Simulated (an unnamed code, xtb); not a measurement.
One start, two levels: GeCl3(OH), start shape: square pyramidal with the centre at the apex.

```xyz
6

Ge    -0.1393     0.4561     0.5077
Cl    -0.5238     1.2963    -1.4390
Cl    -2.2752     0.1960     0.3913
Cl    -0.3176    -1.5773     1.1986
O      1.1788    -0.3257    -0.4469
H      2.0771    -0.0453    -0.2116
```
Charge 0, spin multiplicity 1.

With GFN2-xTB in xtb the first stationary point (minimum) lies 3.78 eV below the start; the intended bonds are there, in a shape that is tetrahedral; point group Cs.

What does PBE0/def2-TZVP, restricted (unnamed code) give from the same start?

The same connectivity: the first stationary point (first-order saddle, 102i cm⁻¹; Cs, tetrahedral, probably held by the symmetry of the start) lies 5.63 eV below the start; after following the imaginary mode down by a further 0.008 eV, the intended bonds are there, in a shape that is tetrahedral; point group Cs.
Bond lengths (Å): Ge1–Cl2 2.109, Ge1–Cl3 2.125, Ge1–Cl4 2.125, Ge1–O5 1.747, O5–H6 0.962; angles (°): Cl2–Ge1–Cl3 110.4, Cl2–Ge1–Cl4 110.4, Cl2–Ge1–O5 106.2, Cl3–Ge1–Cl4 108.1, Cl3–Ge1–O5 110.9, Cl4–Ge1–O5 110.9, Ge1–O5–H6 112.8.  Bonds are judged by distance (1.2 times the sum of covalent radii, 1.32 for bridging hydrogen, 1.5 where pieces are held stiffly; atoms across a flat four-ring of two O, N, S or halogen bridges, and doubly bridged s-block atoms, are not joined).
